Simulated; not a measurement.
Removal energies from the roentgenium ion Rg28+, [Hg] 5f(5/2: 3, 7/2: 0), by Delta-SCF beside the eigenvalue of the level emptied. All-electron calculation, Dirac Kohn-Sham, PBE, spin-unpolarised, spherical densities, finite nucleus; Fermi nuclear charge, rms radius of each element as measured or else 0.836 A^(1/3) + 0.57 fm. Program: a radial shooting solver on a logarithmic mesh with Libxc functionals. Sub-shells are occupied by j as written (lower j first in brackets).

6s1/2: final configuration [Xe] 4f14 5d10 5f(5/2: 3, 7/2: 0) 6s1; Delta-SCF (eV) 759.05; -eigenvalue (eV) 744.95
5f5/2: final configuration [Hg] 5f(5/2: 2, 7/2: 0); Delta-SCF (eV) 763.74; -eigenvalue (eV) 745.22
5d5/2: final configuration [Xe] 4f14 5d(3/2: 4, 5/2: 5) 5f(5/2: 3, 7/2: 0) 6s2; Delta-SCF (eV) 957.76; -eigenvalue (eV) 938.33
5d3/2: final configuration [Xe] 4f14 5d(3/2: 3, 5/2: 6) 5f(5/2: 3, 7/2: 0) 6s2; Delta-SCF (eV) 991.95; -eigenvalue (eV) 971.96

Time and hardware: 5 timed runs behind this needed 0.18 to 0.26 s of wall time each (median 0.19 s), on one thread (processor not recorded).
